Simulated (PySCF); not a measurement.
# Nuclear quadrupole coupling in `COC1=C(F)OC=C(F)O1`

Compound: C5H4F2O3.
Geometry (GFN2-xTB, Å), atoms numbered from 1 in this order:
```xyz
14
C5H4F2O3 angstrom
C     -2.4253    0.3391   -0.3867
O     -1.5686   -0.5294    0.3464
C     -0.2698   -0.2045    0.3746
C      0.5609   -0.5376    1.3634
F      0.1710   -1.2191    2.4426
O      1.9281   -0.3594    1.3333
C      2.3893   -0.1210    0.0544
C      1.5663    0.2875   -0.8981
F      1.9492    0.5004   -2.1539
O      0.2228    0.5058   -0.7305
H     -3.4201   -0.0863   -0.2816
H     -2.4039    1.3489    0.0291
H     -2.1417    0.3732   -1.4401
H      3.4410   -0.2980   -0.0752
```

Field gradients from the B3LYP/pcJ-1 density (PySCF, non-relativistic), principal values in atomic units, ordered |Vxx| ≤ |Vyy| ≤ |Vzz|:

| atom | Vxx | Vyy | Vzz |
| --- | --- | --- | --- |
| O2 | -0.1775 | -1.8137 | 1.9911 |
| O6 | -0.0334 | -1.8677 | 1.9012 |
| O10 | -0.0030 | -1.8696 | 1.8726 |

Question: Find the asymmetry η = (Vxx − Vyy)/Vzz and the couplings χ = eQV/h (234.96 MHz × Q in barn × V in au), with Q(17O) = −0.0256 b.

Answer: 
```csv
atom,environment,nucleus,η,χzz (MHz),χxx (MHz),χyy (MHz)
O2,ether oxygen,17O,0.82,-11.98,1.07,10.91
O6,cyclic ether oxygen,17O,0.96,-11.44,0.20,11.23
O10,cyclic ether oxygen,17O,1.00,-11.26,0.02,11.25
```

At O6 and O10 η is above 0.9: Vyy and Vzz are nearly equal in size and opposite in sign, so a small change could swap them and flip the sign of χzz. 

Question: What is Vzz at O2 in SI units (1 au = 9.71736 × 10²¹ V/m²)?

Answer: 1.9911 au = 19.349 × 10²¹ V/m².

Question: And the gradient at the other heavy atoms, for which no coupling is worked out here?

Answer: 
| atom | environment | Vzz (au) | η |
| --- | --- | --- | --- |
| C1 | methoxy carbon | 0.496 | 0.05 |
| C3 | vinylic carbon bearing oxygen | 0.402 | 0.59 |
| C4 | vinylic C–F carbon | 0.461 | 0.76 |
| F5 | vinyl fluorine | 3.063 | 0.01 |
| C7 | vinylic carbon bearing oxygen | 0.362 | 0.26 |
| C8 | vinylic C–F carbon | 0.429 | 0.24 |
| F9 | vinyl fluorine | 3.001 | 0.03 |

Were the hydrogens deuterons (Q(2H) = 0.00286 b), χzz would run from 191 kHz (H13 and H12) to 216 kHz (H14).

Isolated species at its GFN2-xTB geometry (one conformer only). GFN2-xTB bond lengths can be off by several hundredths of an ångström, more for odd bonds, and the gradients follow them. With so small a basis the couplings can be 20 % off.

Run time: the B3LYP/pcJ-1 indirect spin-spin coupling run behind this (14 atoms in its input) took 2.3 min of wall time on one thread (processor not recorded).
